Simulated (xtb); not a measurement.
xtb input (GFN1-xTB):

```bash
xtb mol.xyz --gfn 1 --opt tight --chrg 0 --uhf 1
```
mol.xyz:
```
2

Ca    -0.00000000    -0.00000000    -1.12308380
Cl     0.00000000     0.00000000     1.32127506
```

End of the output:

```
         :::::::::::::::::::::::::::::::::::::::::::::::::::::
         ::                     SUMMARY                     ::
         :::::::::::::::::::::::::::::::::::::::::::::::::::::
         :: total energy              -4.904885338278 Eh    ::
         :: gradient norm              0.000331008530 Eh/a0 ::
         :: HOMO-LUMO gap              4.471088800591 eV    ::
         ::.................................................::
         :: SCC energy                -4.908215078691 Eh    ::
         :: -> electrostatic           0.019128368519 Eh    ::
         :: repulsion energy           0.003863365877 Eh    ::
         :: dispersion energy         -0.000533625463 Eh    ::
         :: halogen bond corr.         0.000000000000 Eh    ::
         :: add. restraining           0.000000000000 Eh    ::
         :: total charge               0.000000000000 e     ::
         :::::::::::::::::::::::::::::::::::::::::::::::::::::

           -------------------------------------------------
          |                Property Printout                |
           -------------------------------------------------

    * Orbital Energies and Occupations

         #    Occupation            Energy/Eh            Energy/eV
      -------------------------------------------------------------
         1        2.0000           -0.8263286             -22.4855
         2        2.0000           -0.4337931             -11.8041
         3        2.0000           -0.4298867             -11.6978
         4        2.0000           -0.4298867             -11.6978
         5        1.0000           -0.2921409              -7.9496 (HOMO)
         6                         -0.1278314              -3.4785 (LUMO)
         7                         -0.1278314              -3.4785
         8                         -0.1231325              -3.3506
         9                         -0.1231325              -3.3506
        10                         -0.1156061              -3.1458
        11                         -0.0714128              -1.9432
        12                         -0.0714128              -1.9432
        13                          0.0406842               1.1071
        14                          0.0406842               1.1071
        15                          0.0408333               1.1111
        16                          0.0521089               1.4180
       ...                                ...                  ...
        18                          0.1908332               5.1928
      -------------------------------------------------------------
                  HL-Gap            0.1643095 Eh            4.4711 eV
             Fermi-level           -0.2855000 Eh           -7.7689 eV

  Mulliken/CM5 charges         n(s)   n(p)   n(d)
     1Ca    0.55625  0.63993   1.051  0.129  0.263
     2Cl   -0.55625 -0.63993   1.919  5.638 -0.001

Wiberg/Mayer (AO) data.
largest (>0.10) Wiberg bond orders for each atom

 ---------------------------------------------------------------------------
     #   Z sym  total        # sym  WBO       # sym  WBO       # sym  WBO
 ---------------------------------------------------------------------------
     1  20 Ca   0.826 --     2 Cl   0.826
     2  17 Cl   0.826 --     1 Ca   0.826
 ---------------------------------------------------------------------------

Topologies differ in total number of bonds
Writing topology from bond orders to xtbtopo.mol

 dipole moment from electron density (au)
     X       Y       Z
  -0.0000  -0.0000  -3.4511  total (Debye):    8.772

           -------------------------------------------------
          |                Geometry Summary                 |
           -------------------------------------------------

      molecular mass/u    :       75.5309601
   center of mass at/Å    :        0.0000000       0.0000000       0.0230476
  moments of inertia/u·Å² :        0.0000000E+00   0.1160593E+03   0.1160593E+03
rotational constants/cm⁻¹ :             Infinity   0.1452501E+00   0.1452501E+00

optimized geometry written to: xtbopt.xyz

           -------------------------------------------------
          | TOTAL ENERGY               -4.904885338278 Eh   |
          | GRADIENT NORM               0.000331008530 Eh/α |
          | HOMO-LUMO GAP               4.471088800591 eV   |
Note: The following floating-point exceptions are signalling: IEEE_DIVIDE_BY_ZERO IEEE_DENORMAL
normal termination of xtb
           -------------------------------------------------

------------------------------------------------------------------------
------------------------------------------------------------------------
 total:
 SCF:
 ANC optimizer:
```
